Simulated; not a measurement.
Reactions of BFH3NSe, SMILES `NB(F)[SeH]`.

Program: an electronic-structure code. Geometries: PBE0-D4/def2-TZVP. ΔE: electronic, gas phase. CCSD(T)/CBS is the MP2 limit (def2-TZVPP, def2-QZVPP) plus CCSD(T) − MP2 in def2-TZVPP, frozen cores. This one scheme is used for every species. Functionals use def2-TZVPP. No spin–orbit coupling; open shells (•) take unrestricted orbitals. For Ga, Se outer-core shells are correlated without core-valence functions, which leaves a few kJ/mol of doubt a bond. Scalar relativity is left out up to krypton. Each species was taken in one conformer, which may not be the lowest. Close contacts that the SMILES don't draw, and that count in the energies: Cl···Al 2.55 Å in `C[O][AlH][CH2]Cl`.

```json
{"reaction": "`NB(F)[SeH]` + `O[SiH]1CN1` → `O[Si]1([SeH])CN1` + `NBF`", "r2SCAN-D4 (eV)": "-0.12"}
{"reaction": "`NB(F)[SeH]` + `[OH][GaH2]` → `[OH][GaH][SeH]` + `NBF`", "r2SCAN-D4 (eV)": "-0.62"}
{"reaction": "`NB(F)[SeH]` → `N[B]F`• + `[SeH]`•", "r2SCAN-D4 (eV)": "4.02"}
{"reaction": "`NB(F)[SeH]` + H₂O → `NB(O)F` + H₂Se", "r2SCAN-D4 (eV)": "-0.65"}
{"reaction": "`NB(F)[SeH]` + H–F → `NB(F)F` + H₂Se", "r2SCAN-D4 (eV)": "-0.98"}
{"reaction": "`NB(F)[SeH]` + `C[O][AlH][CH2]Cl` → `Cl[CH2][AlH][SeH]` + `COB(N)F`", "r2SCAN-D4 (eV)": "-0.52"}
{"reaction": "`NB(F)[SeH]` + `[SiH3][SiH3]` → `FB[SeH]` + `N[SiH2][SiH3]`", "r2SCAN-D4 (eV)": "0.81"}
{"reaction": "`NB(F)[SeH]` + H–F → `FB(F)[SeH]` + NH₃", "r2SCAN-D4 (eV)": "-0.36"}
{"reaction": "`NB(F)[SeH]` + HCl → `FB(Cl)[SeH]` + NH₃", "r2SCAN-D4 (eV)": "0.27"}
{"reaction": "`NB(F)[SeH]` + H₂ → `FB[SeH]` + NH₃", "r2SCAN-D4 (eV)": "0.98"}
```

(1) Give the CCSD(T)/CBS values in the same order. (Estimate.)

Largest T1 diagnostic: 0.015, for `[OH][GaH2]`.

Results:

(1) The program gave: -0.14, -0.66, 4.25, -0.60, -0.89, -0.58, 0.75, -0.28, 0.29, 0.91 eV.

Wall times of runs on species here (2 to 11 atoms): PBE0-D4/def2-TZVPP single point (24 runs), 0.05 to 7.5 s each on 2 to 4 threads; CCSD(T)/def2-QZVPP single point (12 runs), 0.15 s to 2.8 min each on 2 threads, plus one NVIDIA H100 GPU for 4 of the runs; MP2/def2-QZVPP single point (12 runs), 8 to 29 s each on 2 to 4 threads; PBE0-D4/def2-TZVP vibrational analysis (19 runs), 0.15 to 98 s each on 2 threads. They ran on various AMD EPYC and Arm Neoverse processors (where recorded). Some hosts and some GPUs were shared with other jobs. The program was a development build.
